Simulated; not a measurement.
A set of 12 reactions (bond dissociation), with CCSD(T)/CBS values in kJ/mol:

| reaction | ΔE |
| --- | --- |
| `BBr` → `[BH]Br`• + H• | 461.0 |
| `[OH][Ga]([Br])[O][SiH3]` → Br• + `[OH][Ga][O][SiH3]`• | 407.7 |
| `B[N](C)[GeH3]` → `[BH2]`• + `C[N][GeH3]`• | 609.7 |
| `[CH3][SnH2][F]` → `[CH3]`• + `[F][SnH2]`• | 323.7 |
| `N[SiH]([SiH3])Br` → `N[SiH]Br`• + `[SiH3]`• | 335.5 |
| `[SH][Zn][Cl]` → `[SH]`• + `[Cl][Zn]`• | 360.0 |
| `CBC[SeH]` → `[CH2]BC`• + `[SeH]`• | 290.7 |
| `F[SiH](F)F` → H• + `F[Si](F)F`• | 445.1 |
| `C[O][Mg][SH]` → `C[O][Mg]`• + `[SH]`• | 370.3 |
| `[NH2][Al]([Cl])[Cl]` → `[NH2][Al][Cl]`• + Cl• | 508.7 |
| `C[SiH2]C(=O)O` → `O=[C]O`• + `C[SiH2]`• | 372.8 |
| `[OH][Sn]([OH])([Cl])[Cl]` → Cl• + `[OH][Sn]([OH])[Cl]`• | 379.0 |

Isolated molecules relaxed with PBE0-D4/def2-TZVP; ΔE leaves out vibrations. CCSD(T)/CBS is the MP2 limit (def2-TZVPP, def2-QZVPP) plus CCSD(T) − MP2 in def2-TZVPP, frozen cores. This one scheme is used for every species, atoms too. Functionals use def2-TZVPP. B3LYP here is the variant with VWN-RPA as its local correlation; programs differ in this. Open shells (•) are unrestricted, without spin–orbit coupling. Spin–orbit coupling would lower the free atoms: a little for Cl; clearly for Br. Elements past krypton have def2 core potentials. Bonds to Br, Ga, Ge, Mg, Se, Sn, Zn are less sure, by a few kJ/mol each and by 10 to 20 or more in all where they break to atoms, as the def2 sets lack core-valence functions. Scalar relativity is left out up to krypton. One conformer a species, not always the lowest. Close contacts that the SMILES don't draw, and that count in the energies: Se···B 2.35 Å in `CBC[SeH]`.

(1) Give the mean, mean absolute and largest difference (level minus CCSD(T)/CBS, kJ/mol) for: r2SCAN-D4, B2PLYP, PBE, PBE0, B3LYP, HF/def2-TZVPP, MP2/def2-TZVPP, SCS-MP2/def2-TZVPP, CCSD(T)/def2-TZVPP, HF/def2-QZVPP, SCS-MP2/def2-QZVPP, HF/CBS(def2), MP2/CBS(def2), CCSD/CBS(def2). (Best estimate.)

The largest T1 diagnostic in the set is 0.022, for `O=[C]O`• (customary mark 0.045).

CCSD(T)/CBS is a level of theory with its own doubt, and the functionals carry their triple-zeta basis error, so these figures describe this set and don't rank the functionals.

Answers

(1) Computed: 
```
             level    mean  mean absolute  largest
         r2SCAN-D4   -26.2           26.2    -40.7
            B2PLYP   -22.8           22.8    -32.6
               PBE   -26.0           26.0    -37.2
              PBE0   -24.3           24.3    -28.6
             B3LYP   -35.3           35.3    -52.1
     HF/def2-TZVPP  -117.8          117.8   -169.6
    MP2/def2-TZVPP    -2.4            9.5     20.8
SCS-MP2/def2-TZVPP    -7.2            8.4    -21.6
CCSD(T)/def2-TZVPP   -14.3           14.3    -25.6
     HF/def2-QZVPP  -118.2          118.2   -171.0
SCS-MP2/def2-QZVPP     1.6            4.0     13.3
      HF/CBS(def2)  -118.2          118.2   -171.2
     MP2/CBS(def2)    11.9           15.5     30.1
    CCSD/CBS(def2)    -8.0            8.0    -19.0
```

Wall times of runs on species here (2 to 12 atoms): PBE0-D4/def2-TZVPP single point (30 runs), 0.35 to 8.5 s each on 2 to 4 threads; r2SCAN-D4/def2-TZVPP single point (30 runs), 0.9 to 9 s each on 2 to 4 threads; MP2/def2-QZVPP single point (18 runs), 3.6 to 29 s each on 2 to 4 threads, plus one NVIDIA H100 GPU for 3 of the runs; CCSD(T)/def2-TZVPP single point (28 runs), 1.1 s to 3.9 min each on 2 to 4 threads, plus one NVIDIA H100 GPU for 5 of the runs; CCSD(T)/def2-QZVPP single point (10 runs), 5.5 to 49 s each on 2 threads, plus one NVIDIA H100 GPU for 2 of the runs; PBE0-D4/def2-TZVP vibrational analysis (29 runs), 1.7 s to 2.3 min each on 2 to 4 threads, plus one NVIDIA H100 GPU for 2 of the runs. They ran on various AMD EPYC, Arm Neoverse and Intel Xeon processors (where recorded). Some hosts and some GPUs were shared with other jobs. The program was a development build.
